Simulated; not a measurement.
An input meant for Cu(tfac)(CO) (C6H4CuF3O3) (charge 0, singlet).

```yaml
crystal:
  periodic: [false, false, false]
  atoms:
    - {symbol: Cu, position_ang: [-1.188472, -1.998529, 0.009735]}
    - {symbol: O, position_ang: [0.722710, -1.607202, 0.006272]}
    - {symbol: C, position_ang: [1.220365, -0.429303, -0.000212]}
    - {symbol: C, position_ang: [2.730228, -0.355651, -0.004506]}
    - {symbol: C, position_ang: [0.466454, 0.774715, -0.003846]}
    - {symbol: C, position_ang: [-0.937462, 0.830684, 0.000401]}
    - {symbol: C, position_ang: [-1.564715, 2.246993, -0.000348]}
    - {symbol: F, position_ang: [-1.154460, 2.949766, -1.084291]}
    - {symbol: F, position_ang: [-1.177707, 2.939157, 1.098871]}
    - {symbol: F, position_ang: [-2.902330, 2.196243, -0.014761]}
    - {symbol: O, position_ang: [-1.772238, -0.129825, 0.006947]}
    - {symbol: H, position_ang: [3.118302, -0.884011, -0.899447]}
    - {symbol: H, position_ang: [3.124663, -0.900602, 0.877387]}
    - {symbol: H, position_ang: [3.113390, 0.680820, 0.002873]}
    - {symbol: H, position_ang: [1.013401, 1.726904, -0.010158]}
    - {symbol: C, position_ang: [-2.107529, -3.527282, 0.010072]}
    - {symbol: O, position_ang: [-2.704610, -4.512887, 0.005012]}
basis:
  gaussian: {orbitals: cc-pVTZ, fitting: {mean_field: def2-universal-jkfit}}
hamiltonian: {xc: {name: CCSD(T)}, dispersion: d3bj}
scf: {lower_state_search: off}
output: {forces: true}
```

```sh
$ dft run in.yaml --threads 2 --pin off --events-out ev --progress --plain --max-ram 32768MiB --backend cuda --devices 0, --max-vram 18GiB
```

Shortened log:

```
Error: YAML parse error: error: line 23 column 19: hamiltonian.xc: no functional is named "CCSD(T)"; the names, which are not case-sensitive, are SVWN5, SPW92, PBE, PBE0, PBEsol, revPBE, revPBE0, RPBE, rPW86-PBE, HSE06, wPBEh, LC-wPBE, HISS, HF, BLYP, B3LYP, B3LYP5, BHLYP, CAM-B3LYP, r2SCAN, r2SCANh, r2SCAN0, r2SCAN50, B97, wB97, wB97X, wB97X-V, B97M-V, wB97M-V, B2PLYP, B2GP-PLYP, PBE0-DH, PBE-QIDH
21 | basis:
22 |   gaussian: {orbitals: cc-pVTZ, fitting: {mean_field: def2-universal-jkfit}}
23 | hamiltonian: {xc: {name: CCSD(T)}, dispersion: d3bj}
24 | scf: {lower_state_search: off}
25 | output: {forces: true}
```

In this input the method's name isn't one that the program takes here. The input was rejected before any iteration.

Timing: the run behind this (17 atoms in its input) lasted 0.05 s of wall time on one NVIDIA H100 GPU, with 2 threads of AMD EPYC 7R13. The host and GPU were shared, and the program was a development build.
